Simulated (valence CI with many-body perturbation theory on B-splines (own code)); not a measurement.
**Run record, Th XX**

Computed by valence CI with perturbative core correlation (CI+MBPT): three valence electrons over a frozen Dirac-Fock core [Xe] 4f14, radial functions for each j: 6 s, 6 p, 5 d, 5 f, 1 g, with the one-electron correlation potential Σ1 (screened to all orders), the two-electron term Σ2, the three-electron term Σ3, Breit, model QED; selected single and double excitations, second order for the rest, scaled by the run's own slope (own B-spline code, finite nucleus).

Command, and the settings that its task file holds:

```sh
python run_cv.py task.json out
```

```
atom Th  Z=90  mass_number=232  rms_radius_fm=5.7848
core [Xe] 4f14
valence 5d3
avg = 1
basis = S
breit = 1
cap = 10000
capref = 1200
cscale = 1
de = 0.0
dress = 0
eps = 2e-08
extrap = 1
h = 0.27
hh = 1
l2 = 3
lcore = 1
maxit = 60
n2 = 5
natural = 1
nlev = 20
nno = [3, 3, 3, 3, 1]
nroot = 26
nsp = [3, 3, 2, 2, 0]
pt2 = 1
qed = 1
rpa = 1
s1 = 1
s2 = 1
s3 = 1
screen = 1
tol = 2e-05
whole = 1
```

It took 18 s on 1 thread of Arm Neoverse V2 (shared host).

Log. The first blocks belong to the next ion, which gives the ionisation energy. Fields: 2J, parity (1 odd), roots, reference size, generating configurations, candidates as configurations/state functions, variational space P, stored matrix elements, Davidson steps; e2 is the range of second-order energies in hartree. The first line gives the box (bohr), its intervals, the orbitals and the steps of their self-consistent field. Window is the range of levels sought, series limit the energy at which the first omitted orbital would enter, core excitation an estimate of the first excitation out of the core, left out the lowest levels not solved, and shifts from estimates the range by which levels moved from their first estimate, all in cm⁻¹.

```
rmax 9.4 intervals 61 orbitals 40 references ['5d3', '5d2 6s', '5d2 5f', '5d2 6p'] scf 4 t 1.5
2J=4 par=0 roots 2 ref 42 generators 3 cand 293/293 P 295/295 nnz 0 it 0
2J=4 par=0 roots 2 ref 42 generators 6 cand 40/40 P 321/321 nnz 0 it 0
   second order: generators 10 cand 14/14 e2 -0.00000 -0.00000
2J=0 par=0 roots 2 ref 17 generators 4 cand 108/108 P 123/123 nnz 0 it 0
2J=0 par=0 roots 2 ref 17 generators 7 cand 2/2 P 125/125 nnz 0 it 0
   second order: generators 11 cand 0/0 e2 -0.00000 -0.00000
reference levels 496, estimated 19, window 241858 1/cm; series limit 1757351, core excitation 729461
2J=3 par=0 roots 5 ref 43 generators 8 cand 908/2151 P 693/1737 nnz 0 it 4
2J=3 par=0 roots 5 ref 43 generators 11 cand 1004/2297 P 888/2272 nnz 0 it 5
   second order: generators 27 cand 2095/4570 e2 -0.00001 -0.00000
2J=5 par=0 roots 5 ref 49 generators 6 cand 969/2720 P 688/1987 nnz 0 it 4
2J=5 par=0 roots 5 ref 49 generators 11 cand 1121/3060 P 880/2633 nnz 1.5e+06 it 4
   second order: generators 28 cand 2720/6927 e2 -0.00001 -0.00000
2J=7 par=0 roots 3 ref 41 generators 2 cand 284/692 P 606/1677 nnz 0 it 3
2J=7 par=0 roots 3 ref 41 generators 7 cand 1184/3427 P 767/2210 nnz 0 it 5
   second order: generators 16 cand 1812/4977 e2 -0.00001 -0.00000
2J=1 par=0 roots 2 ref 24 generators 4 cand 821/1308 P 587/931 nnz 0 it 0
2J=1 par=0 roots 2 ref 24 generators 8 cand 1064/1653 P 786/1262 nnz 0 it 0
   second order: generators 19 cand 1472/2223 e2 -0.00000 -0.00000
2J=9 par=0 roots 3 ref 33 generators 4 cand 570/1480 P 531/1379 nnz 0 it 4
2J=9 par=0 roots 3 ref 33 generators 10 cand 1450/3964 P 630/1699 nnz 0 it 4
   second order: generators 15 cand 1631/4390 e2 -0.00001 -0.00000
2J=11 par=0 roots 1 ref 19 generators 1 cand 214/394 P 347/775 nnz 0 it 0
2J=11 par=0 roots 1 ref 19 generators 4 cand 1039/2548 P 443/1036 nnz 0 it 0
   second order: generators 8 cand 1231/2974 e2 -0.00001 -0.00001
left out: unestimated 848373, estimated none, shifts from estimates -24 to 8
operators 5.5
```

The Davidson iterations converged. The settings are bad on purpose, so the numbers may not be properties of the ion.

No measured spectrum was set against this ion. As an estimate, terms of the open shell hold to 2 to 4 % of their energy, and close levels can change places. Only levels of the ground parity were solved; by the run's estimate the other parity begins above the list, which can be wrong where configurations are misplaced.

- Valence energy: -52.83276 hartree
- Ionisation energy: 450.88 eV (NIST: 451 ± 4 eV (theoretical))
- Reference configurations for the orbitals: 5d3, 5d2 6s, 5d2 5f, 5d2 6p
- Radial orbitals: 40
- Box radius: 9.422 bohr
- Largest variational space: 2633
- Lowest levels: (5d3/2^3) J=3/2 0.000, (5d3/2^2 5d5/2) J=5/2 [a] 7.011, (5d3/2^2 5d5/2) J=3/2 8.267, (5d3/2^2 5d5/2) J=7/2 9.156, (5d3/2^2 5d5/2) J=1/2 9.263, (5d3/2^2 5d5/2) J=9/2 9.557, (5d3/2^2 5d5/2) J=5/2 [b] 13.354, (5d3/2 5d5/2^2) J=7/2 [a] 15.992, (5d3/2 5d5/2^2) J=9/2 16.975, (5d3/2 5d5/2^2) J=3/2 [a] 17.492, (5d3/2 5d5/2^2) J=1/2 18.065, (5d3/2 5d5/2^2) J=5/2 [a] 18.887, (5d3/2 5d5/2^2) J=11/2 19.250, (5d3/2 5d5/2^2) J=5/2 [b] 20.127 eV

Levels are named by their leading jj configuration (3d3/2^4 stands for four electrons in 3d with j = 3/2), which in mixed levels can hold well under half, so a name can repeat and another be missing. Letters in brackets count levels of one name in rising energy.
